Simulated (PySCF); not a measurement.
**C5H10F2OSi: full NMR table**

* Formula: C5H10F2OSi
* SMILES: C[C@@H]1C[SiH2][C@H](F)[C@@H](F)O1
* Point group of the computed structure: C1
* Degrees of unsaturation: 1
* Carbon signals: 5
* Proton signals: 8

Numbering as in the mapped SMILES `[CH3:1][C@@H:2]1[CH2:3][SiH2:4][C@H:5]([F:6])[C@@H:7]([F:8])[O:9]1`; H(Xn) means a hydrogen on atom n. Ha(C3), Ha(Si4) are cis to C1 on the ring; Hb(C3), Hb(Si4) are trans to C1 on the ring.

Computed data (PySCF 2.14.0 with density-fitted response routines): σ from GIAO-PBE0/pcSseg-1, geometry: PBE0-D3(BJ)/def2-SVP. No solvent model, one conformer, fast rotation and ring inversion assumed for equivalent nuclei, non-relativistic Hamiltonian.

References, each an isolated molecule treated in the same way: TMS for 1H (σ = 31.27 ppm), 13C (σ = 184.41 ppm), 29Si (σ = 351.99 ppm); 19F (σ = 177.25 ppm) vs CFCl3; 17O (σ = 334.56 ppm) against H2O.

| carbon | δC, type | δH (multiplicity) | HMBC from (2–3 bonds) | span of the C tensor (ppm) |
| --- | --- | --- | --- | --- |
| C1 | 27.5, CH3 | 1.33 (d) | H(C2), Ha(C3), Hb(C3) | 48 |
| C2 | 64.5, CH | 4.06 (m) | H(C7), Hb(Si4), Ha(Si4), H(C1), Ha(C3), Hb(C3) | 64 |
| C3 | 12.8, CH2 | Hb(C3) 0.54 (m); Ha(C3) 1.03 (m) | Hb(Si4), H(C5), Ha(Si4), H(C2), H(C1) | 44 |
| C5 | 79.6, CH | 4.26 (m) | H(C7), Hb(Si4), Ha(Si4), Ha(C3), Hb(C3) | 104 |
| C7 | 108.8, CH | 5.83 (m) | Hb(Si4), H(C5), Ha(Si4), H(C2) | 42 |

Other nuclei:
```json
{"atoms": "Hb(Si4)", "nucleus": "1H", "environment": "hydrogen on a silicon bonded to 2 C, in a 6-membered ring", "δ (ppm)": "4.32", "σ (ppm)": "26.95"}
{"atoms": "Ha(Si4)", "nucleus": "1H", "environment": "hydrogen on a silicon bonded to 2 C, in a 6-membered ring", "δ (ppm)": "4.23", "σ (ppm)": "27.03"}
{"atoms": "F8", "nucleus": "19F", "environment": "fluorine on an sp3 carbon", "δ (ppm)": "-163.1", "σ (ppm)": "340.3"}
{"atoms": "F6", "nucleus": "19F", "environment": "fluorine on an sp3 carbon", "δ (ppm)": "-251.2", "σ (ppm)": "428.4"}
{"atoms": "Si4", "nucleus": "29Si", "environment": "silicon bonded to 2 C, 2 H, in a 6-membered ring", "δ (ppm)": "-48.9", "σ (ppm)": "400.9"}
{"atoms": "O9", "nucleus": "17O", "environment": "ether oxygen", "δ (ppm)": "106.8", "σ (ppm)": "227.8"}
```

1. Carbon types of the structure: 3 × CH, 1 × CH2, 1 × CH3, leaving 2 H on heteroatoms.
2. δC 108.8: sp3 CH bonded to F and O; 2 electronegative neighbours deshield it.
3. δC 79.6: sp3 CH bonded to F and Si; deshielded by the electronegative neighbour.
4. δC 64.5: sp3 CH bonded to O; deshielded by the electronegative neighbour.
5. δH 4.26: hydrogen on an sp3 CH bonded to F and Si; its carbon carries F, hence the downfield position.
6. δH 4.06: hydrogen on an sp3 CH bonded to O; its carbon carries O, an electronegative neighbour.

Splittings by 19F in the carbon and heteronuclear signals aren't shown, as no couplings were computed. Shifts are as computed. Against solution values, carbons near 30 ppm lie about +2 ppm off and those near 130 ppm about +5 ppm. Of 1309 compounds with measured shifts, 239 miss one by over three times the rms of a fit or turn the order of signals round; such compounds aren't used in these exercises. Unscaled 19F shifts against computed CFCl3 carry errors that often reach 10 to 50 ppm. Experimental scales use liquid or dissolved standards, which lie at an offset from isolated H2O (liquid H2O: subtract about 36 ppm). Multiplicities follow the n + 1 count of equivalent neighbours, as no J values were calculated; m marks all less simple cases, F and P coupling included.

Time and hardware: the PBE0/pcSseg-1 NMR shielding run behind this (19 atoms in its input) needed 88 s on one thread of Arm Neoverse N1, with a peak memory of 1 GiB. The host was shared with other jobs, which can slow a run.
